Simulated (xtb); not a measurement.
xtb input:

```bash
xtb mol.xyz --gfn 2 --sp --chrg 0 --uhf 2
```
mol.xyz:
```
2

B     -0.00000000    -0.00000000    -0.20551333
H      0.00000000     0.00000000     1.02756663
```

Question: Which total energy does the run end on?

Answer: -1.50670 Eh (GFN2-xTB).
